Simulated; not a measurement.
`[CH3][Sn]([NH2])([F])[F]` + H–F → `[CH3][Sn]([F])([F])[F]` + NH₃ at 700 K and 1 bar (ligand exchange at the Sn–N bond).

Isolated molecules relaxed with PBE0-D4/def2-TZVP; ΔE leaves out vibrations. CCSD(T)/CBS is the MP2 limit (def2-TZVPP, def2-QZVPP) plus CCSD(T) − MP2 in def2-TZVPP, frozen cores. This one scheme is used for every species. Elements past krypton have def2 core potentials. For Sn outer-core shells are correlated without core-valence functions, which leaves a few kJ/mol of doubt a bond. Each species was taken in one conformer, which may not be the lowest.

```json
{"species": "`[CH3][Sn]([NH2])([F])[F]`", "CCSD(T)/CBS energy (Eh)": "-509.47039", "H − E (kJ/mol)": "256.0", "S (J/(mol·K))": "522.0"}
{"species": "H–F", "CCSD(T)/CBS energy (Eh)": "-100.39570", "H − E (kJ/mol)": "45.2", "S (J/(mol·K))": "198.5"}
{"species": "`[CH3][Sn]([F])([F])[F]`", "CCSD(T)/CBS energy (Eh)": "-553.37465", "H − E (kJ/mol)": "183.7", "S (J/(mol·K))": "472.4"}
{"species": "NH₃", "CCSD(T)/CBS energy (Eh)": "-56.50880", "H − E (kJ/mol)": "116.9", "S (J/(mol·K))": "226.5"}
```

H − E and S are ideal-gas, rigid-rotor, harmonic terms from PBE0-D4/def2-TZVP, for one conformer and one mirror image of each species. 1 Eh = 2625.50 kJ/mol, R = 8.31446 J/(mol·K).

Problem. By hand: ΔE, ΔH, ΔS and ΔG.

Solution. ΔE = (-553.37465) + (-56.50880) − (-509.47039) − (-100.39570) = -0.01736 Eh = -45.6 kJ/mol. Δ(H − E) = 183.7 + 116.9 − 256.0 − 45.2 = -0.6, so ΔH = -46.2 kJ/mol. ΔS = 472.4 + 226.5 − 522.0 − 198.5 = -21.6 J/(mol·K). ΔG = -46.2 − 700 × (-21.6)/1000 = -31.1 kJ/mol.

Problem. By hand: the equilibrium constant, and the temperature at which ΔG would vanish if ΔH and ΔS stayed fixed.

Solution. log₁₀ K = −ΔG/(RT ln 10) = 2.3. ΔG = 0 at ΔH/ΔS = 2139 K.

ΔH outweighs TΔS. A doubt of 5 kJ/mol in ΔE shifts log₁₀ K by 0.4 here. Other conformers and mirror images would add mixing entropy, several J/(mol·K) or more a flexible species. Modes under 60 cm⁻¹, often nearly free rotors, make the harmonic entropy too high. These are equilibria of isolated gas molecules and say nothing of rates. Largest T1 diagnostic: 0.014 (customary marks: 0.02 for closed shells, 0.045 for open ones).

Wall times of runs on species here (2 to 10 atoms): PBE0-D4/def2-TZVPP single point (4 runs), 0.15 to 1.8 s each on 2 to 4 threads; CCSD(T)/def2-QZVPP single point (2 runs), 0.75 to 10 s each on 2 threads; PBE0-D4/def2-TZVP relaxation (4 runs), 0.76 to 75 s each on 2 to 4 threads; MP2/def2-QZVPP single point (2 runs), 6.5 to 11 s each on 4 threads; PBE0-D4/def2-TZVP vibrational analysis (4 runs), 1.2 to 86 s each on 2 to 4 threads; CCSD(T)/def2-TZVPP single point (4 runs), 0.25 s to 2.1 min each on 2 to 4 threads. They ran on AMD EPYC 7R13 or AMD EPYC 9R45 (where recorded). Some hosts were shared, so the times are rough. The program was a development build.
